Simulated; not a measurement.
Reactions of `N[Si](N)(O)O`.

Gas-phase electronic energies from the program, PBE0-D4/def2-TZVP geometries. CBS: MP2 limit from def2 TZ/QZ plus the TZ coupled-cluster correction, frozen cores. This one scheme is used for every species. For Br outer-core shells are correlated without core-valence functions, which leaves a few kJ/mol of doubt a bond. Scalar relativity is left out up to krypton. One conformer a species, not always the lowest.

Q: Order these by ΔE at CCSD(T)/CBS, lowest first. (Best estimate.)
A. `N[Si](N)(O)O` + `C=O` → `N[Si](O)(O)C=O` + NH₃
B. `N[Si](N)(O)O` + `N[SiH2]CBCl` → `N[SiH2][Si](N)(O)O` + `NCBCl`
C. `N[Si](N)(O)O` + `Br[Si]Br` → `N[Si](N)(O)Br` + `O[Si]Br`
D. `N[Si](N)(O)O` + HCl → `N[Si](N)(O)Cl` + H₂O

A: C (-0.14 eV), D (-0.03 eV), A (+0.83 eV), B (+2.01 eV).

Largest T1 diagnostic: 0.015, for `C=O`.

Wall-clock times of runs on species here: PBE0-D4/def2-TZVP vibrational analysis (11 runs), 0.8 s to 3.9 min each. They ran on 2 to 4 threads of various AMD EPYC and Arm Neoverse processors (where recorded). Some shared hosts; development build.
